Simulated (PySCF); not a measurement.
C3H9Al, charge +1, doublet, at a GFN2-xTB geometry (such geometries of metal compounds can be far from the true shape) (a state made from the parent by changing its charge; the spin is typed, not shown lowest).

The PySCF input:
```python
from pyscf import gto, scf, cc

mol = gto.Mole()
mol.atom = '''
    Al   -0.11017492   -0.11753443   -0.00666433
    C    -1.50958297   -1.50084963   -0.15485164
    H    -1.72462217   -1.73358950   -1.20610585
    H    -2.45001779   -1.17124687    0.30532003
    H    -1.19763804   -2.42823588    0.34418998
    C     0.07074410    1.67849991   -0.95581859
    H     1.08028348    1.76611445   -1.36618107
    H    -0.10898743    2.47585386   -0.23090264
    H    -0.67564031    1.71304257   -1.75118105
    C     1.58527878   -0.02234132    1.12024899
    H     1.64310521    0.95865353    1.59990056
    H     2.44785174   -0.16889424    0.46535812
    H     1.53929993   -0.81560399    1.86876561
'''
mol.basis = 'sto-3g'
mol.charge = 1
mol.spin = 1
mol.verbose = 4
mol.build()

mf = scf.UHF(mol)
mf.kernel()

mycc = cc.CCSD(mf)
mycc.diis_space = 3
mycc.kernel()
print('E(CCSD) = %.10f' % mycc.e_tot)
```

Task: What does this run give for the total energy, SCF-reference <S^2>, nuclear repulsion energy, SCF-reference Mulliken (on the basis functions themselves) charges in atom order?

Result: 
| Quantity | Result |
|---|---|
| total energy | -356.532637 Ha |
| SCF-reference <S^2> | 0.821 |
| nuclear repulsion energy | 148.9127 Eh |
| SCF-reference Mulliken (on the basis functions themselves) charges in atom order | Al1 1.07, C2 -0.39, H3 0.08, H4 0.08, H5 0.08, C6 -0.30, H7 0.12, H8 0.12, H9 0.12, C10 -0.30, H11 0.11, H12 0.11, H13 0.12 |

These values belong to the state on which the SCF converged, which isn't shown to be the lowest.
